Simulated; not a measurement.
Calculated with an electronic-structure code (gas phase, PBE0-D4/def2-TZVP geometries, no zero-point term in ΔE). CCSD(T)/CBS is the MP2 limit (def2-TZVPP, def2-QZVPP) plus CCSD(T) − MP2 in def2-TZVPP, frozen cores. This one scheme is used for every species. DFT in def2-TZVPP. For Ge outer-core shells are correlated without core-valence functions, which leaves a few kJ/mol of doubt a bond. Scalar relativity is left out up to krypton. Each species was taken in one conformer, which may not be the lowest.

Reaction (substitution at a C–S bond): `SC[S][GeH3]` + NH₃ → `NC[S][GeH3]` + H₂S

```
             level  ΔE (kcal/mol)
         r2SCAN-D4            2.6
           ωB97M-V            2.3
            r2SCAN            2.5
     HF/def2-TZVPP            0.3
    MP2/def2-TZVPP            3.5
CCSD(T)/def2-TZVPP            2.2
    MP2/def2-QZVPP            4.4
      HF/CBS(def2)            0.5
```

What does CCSD(T)/CBS give? (Best estimate.)

Computed: +3.5 kcal/mol. The listed levels differ from it by -0.9, -1.2, -1.0, -3.2, 0.0, -1.3, 0.9, -3.0 kcal/mol.

Largest T1 diagnostic among the species: 0.011.

In def2-TZVPP, CCSD(T) changes the Hartree–Fock value by +1.9 kcal/mol (the triples alone add +0.5 kcal/mol) and MP2 changes it by +3.2 kcal/mol. The D4 term adds +0.8 kcal/mol with B3LYP and +0.4 kcal/mol with PBE0; it sums over pairs of atoms, weighted by their polarisabilities, and B3LYP, whose exchange is more repulsive, gets the larger term.

B3LYP here is the variant with VWN-RPA as its local correlation; programs differ in this.

CCSD(T)/CBS has its own doubt, a few kJ/mol and more with outer-core shells, so smaller differences from it don't rank the levels.

Wall times of runs on species here (3 to 11 atoms): B97M-V/def2-TZVPP single point (3 runs), 0.55 to 4.4 s each on 2 to 4 threads; wB97M-V/def2-TZVPP single point (4 runs), 0.7 to 14 s each on 2 to 4 threads; CCSD(T)/def2-QZVPP single point (2 runs), 8 to 10 s each on 2 threads; CCSD(T)/def2-TZVPP single point (4 runs), 0.3 s to 2.9 min each on 2 to 4 threads. They ran on various AMD EPYC, Arm Neoverse and Intel Xeon processors (where recorded). Some hosts were shared with other jobs. The program was a development build.
